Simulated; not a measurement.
Input:
A basis named .json is the Basis Set Exchange file of that set.

Input:
```yaml
crystal:
  periodic: [false, false, false]
  atoms:
    - {symbol: Sn, position_ang: [-0.01876508, 0.00590303, 0.48822962]}
    - {symbol: Cl, position_ang: [1.34296491, 1.56781976, -0.68648957]}
    - {symbol: Cl, position_ang: [-1.28777351, -1.58518162, -0.74947989]}
basis:
  gaussian:
    orbitals: def2-TZVPPD.json
    fitting: {mean_field: def2-universal-jkfit, correlation: def2-TZVPPD-RIFIT.json}
total_charge: -1
magnetization: {spin_polarized: true, initial_magnetization: 1}
correlation: {method: mp2, electrons: outside_noble_gas}
```

**Question.** Which total energy does the run end on?

**Answer.** -1132.99311 Eh (RI-MP2/def2-TZVPPD). The basis has 158 functions.

This state (charge -1, doublet) is run at the relaxed geometry of the species with charge 0 and multiplicity 3.
